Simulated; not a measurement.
Frontier orbitals of C$_{2}$H$_{9}$BSi$_{2}$ (`CBC1[SiH2][SiH2]1`).

Total charge 0; spin multiplicity 1. All single points use the PBE0-D4/def2-TZVP geometry. It is one conformer, not always the lowest. Basis def2-TZVPP, the Gaussian-basis code of the program.

Orbital energies of one run (eV). Highest occupied ones, from the top: -8.97, -10.54, -11.28, -11.49, -12.32, -12.78, -13.58, -13.89, -14.01, -16.13, -16.77, -17.79, -22.15, -23.19. Empty: 1.64, 1.74, 2.12, 2.37, 2.84, 3.34.

Task: Which functional gave them?
A. r2SCAN0
B. B97M-V
C. r2SCAN
D. ωB97X-V

Result: D. HOMO energies: ωB97X-V -8.97, r2SCAN -5.98, B97M-V -6.04, r2SCAN0 -6.91 eV.

Wall time of a run on this molecule: PBE0-D4/def2-TZVP vibrational analysis, 3.6 min. It ran on 4 threads of Arm Neoverse V2. Shared host; development build.
